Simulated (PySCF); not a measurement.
C5H9F2 (doublet state).
SMILES with atom numbers: `[F:1][CH2:2][CH:3][CH2:4][CH2:5][CH2:6][F:7]` (hydrogens: H8, H9 on C2; H10 on C3; H11, H12 on C4; H13, H14 on C5; H15, H16 on C6)

Cartesian coordinates in Å at the GFN2-xTB level; atoms count from 1:
```xyz
16
C5H9F2 angstrom
F      3.3732   -0.0373    0.5063
C      2.0686    0.3012    0.8132
C      1.1522   -0.0464   -0.2857
C     -0.0361    0.7677   -0.6130
C     -1.2849   -0.0897   -0.8745
C     -1.7186   -0.8315    0.3812
F     -2.1134    0.0608    1.3507
H      1.8448   -0.2472    1.7468
H      2.0609    1.3760    1.0337
H      1.3891   -0.9105   -0.8823
H     -0.2449    1.4703    0.1967
H      0.1509    1.3611   -1.5202
H     -2.1024    0.5518   -1.2074
H     -1.0792   -0.8246   -1.6534
H     -0.8910   -1.4091    0.8062
H     -2.5769   -1.4837    0.1901
```

The hyperfine couplings belong to this conformer and change with its torsions.

Computed, not measured: UKS B3LYP, pcH-1 on C F H, non-relativistic, mean-field spin-orbit, GIAO in PySCF 2.14.0. The structure is a single GFN2-xTB conformer in the gas phase; no vibrational or solvent corrections. Couplings are sensitive to structure, and on GFN2-xTB geometries they can be far from those on DFT ones. The SCF solution wasn't tested for stability.

Break the g tensor into its mass correction, gauge correction and orbital-Zeeman/spin–orbit terms.

| Δg (ppm) | 1 | 2 | 3 |
| --- | --- | --- | --- |
| relativistic mass correction | -146 | -146 | -146 |
| gauge correction | 22 | 31 | 35 |
| orbital Zeeman/spin–orbit | -139 | 451 | 581 |
| total | -263 | 336 | 470 |

So g = 2.00206, 2.00266, 2.00279 and g_iso = 2.00250; the tensor is rhombic: the two nearest values differ by 18 % of g3 − g1. Axes: g3 points within 15° of the C2–C3 bond.

What are the electron Larmor frequencies g μB B/h along the three axes at 340 mT?

9.5272, 9.5301, 9.5307 GHz for g1, g2 and g3, a range of 3.5 MHz.

At 9.643 GHz, how far is the centre of the isotropic spectrum from where a free electron (g = 2.002319) resonates?

B = hν/(g μB) with μB/h = 13.99624 MHz/mT gives 344.09 mT for the free electron and 344.06 mT at g_iso, 0.03 mT lower.

What effective moment and Curie constant follow for a powder?

With the mean of g² = 4.0100 and S(S+1) = 0.75: μ_eff = √(⟨g²⟩S(S+1)) = 1.734 μB and χT = 0.12505·⟨g²⟩·S(S+1) = 0.376 cm³ K/mol (cgs; spin-Hamiltonian part alone).

In a frozen sample, at which fields do the three g values resonate at 9.5, 34, 94 and 263 GHz (hyperfine left aside), and which band first spreads them over more than twice a line width of 1.0 mT?

```json
{"band": "X", "GHz": "9.5", "B(g3) mT": "338.90", "B(g2) mT": "338.93", "B(g1) mT": "339.03", "spread mT": "0.12"}
{"band": "Q", "GHz": "34.0", "B(g3) mT": "1212.92", "B(g2) mT": "1213.00", "B(g1) mT": "1213.36", "spread mT": "0.44"}
{"band": "W", "GHz": "94.0", "B(g3) mT": "3353.37", "B(g2) mT": "3353.59", "B(g1) mT": "3354.59", "spread mT": "1.23"}
{"band": "J", "GHz": "263.0", "B(g3) mT": "9382.29", "B(g2) mT": "9382.92", "B(g1) mT": "9385.73", "spread mT": "3.43"}
```

The spread grows in proportion to the frequency. J band is the first where it exceeds 2.0 mT.

Largest spin populations (Mulliken): C3 (+1.01), C4 (-0.08) and C2 (-0.07). No atom but C3 exceeds +0.15. The positive populations add up to 1.20 and the negative ones to -0.20, together 2S = 1. The angles at C3 add up to 360.0°, so it is planar; its axial dipolar tensor and the negative coupling of its proton fit spin in a p orbital normal to that plane.

The HOMO–LUMO gaps are 6.84 eV among the α and 7.12 eV among the β orbitals.

Run time: the PySCF run behind this (16 atoms in its input) took 80 s of wall time on one thread of AMD EPYC, with a peak memory of 0.97 GiB. The host was shared with other jobs.
